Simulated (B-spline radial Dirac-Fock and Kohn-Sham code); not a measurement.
Calculated with a B-spline atomic structure program, using relaxed Dirac-Fock hole states (ΔSCF) with Breit and QED corrections and a finite nucleus. Free neutral atoms.

Question: Order these X-ray lines by photon energy, lowest first.
A. Lr Lβ7
B. Cm Lγ5
C. Cf Lγ1
D. Es Lβ2
E. U Lγ5
F. Th Lγ2

Answer: F (19300.1 eV), D (19412.8 eV), E (19499.6 eV), A (21838.0 eV), B (21960.5 eV), C (24111.9 eV).
